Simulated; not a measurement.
`CN[SiH](C)F` + `N[SiH](N)N` → `C[Si](N)(N)N` + `CN[SiH2]F`  (formal exchange of groups at a C–Si bond)

Gas-phase electronic energies from the program, PBE0-D4/def2-TZVP geometries. CCSD(T)/CBS is the MP2 limit (def2-TZVPP, def2-QZVPP) plus CCSD(T) − MP2 in def2-TZVPP, frozen cores. DFT in def2-TZVPP. One conformer a species, not always the lowest.

| level | ΔE (kJ/mol) |
| --- | --- |
| B97M-V | 6.3 |
| B2PLYP | 4.6 |
| revPBE | 5.6 |
| LC-ωPBE | 5.5 |
| RPA@PBE/def2-TZVPP | 2.2 |
| CCSD/def2-SVP | 5.1 |
| HF/def2-TZVPP | 5.3 |
| CCSD(T)/def2-TZVPP | 3.2 |

What does CCSD(T)/CBS give? (An estimate is asked.)

The calculation gave: +3.7 kJ/mol. The listed levels differ from it by 2.6, 0.9, 1.9, 1.8, -1.5, 1.4, 1.6, -0.5 kJ/mol.

Largest T1 diagnostic among the species: 0.011.

Leaving LDA and LC-ωPBE aside and taking each functional with its dispersion term where it has one, the values, not all of them listed here, spread over 2.9 kJ/mol, from revPBE-D4 to B97M-V.

CCSD(T)/CBS has its own doubt, a few kJ/mol and more with outer-core shells, so smaller differences from it don't rank the levels.

Wall-clock times of runs on species here (10 to 14 atoms): LC-wPBE/def2-TZVPP single point, 1.9 s on 4 threads; PBE0-D4/def2-TZVP vibrational analysis (4 runs), 89 s to 3.5 min each on 2 to 4 threads. They ran on various AMD EPYC, Arm Neoverse and Intel Xeon processors. The hosts were shared, so the times are rough. The program was a development build.
